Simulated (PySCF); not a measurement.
Method: TPSSh-D3(BJ)/def2-TZVP // BP86-D3(BJ)/def2-SVP (PySCF). Isolated molecules, 0 K electronic values unless said otherwise. One relaxed conformer stands for a flexible species; it need not be the lowest. 

Reference species: [Mo(OH)6] (neutral, multiplicity 1).

HOMO–LUMO gap: 3.90 eV
mean distance from the central atom to its bonded neighbours: 1.927 Å

Changed species: [Mo(CH3)6] (6 of 6 OH replaced by CH3; the reference has 0 of 6 OH replaced by CH3).

Task: Predict the effect on the HOMO–LUMO gap and mean distance from the central atom to its bonded neighbours.

Result: the HOMO–LUMO gap falls by 0.14 eV, to 3.76 eV; the mean distance from the central atom to its bonded neighbours rises by 0.232 Å, to 2.159 Å.
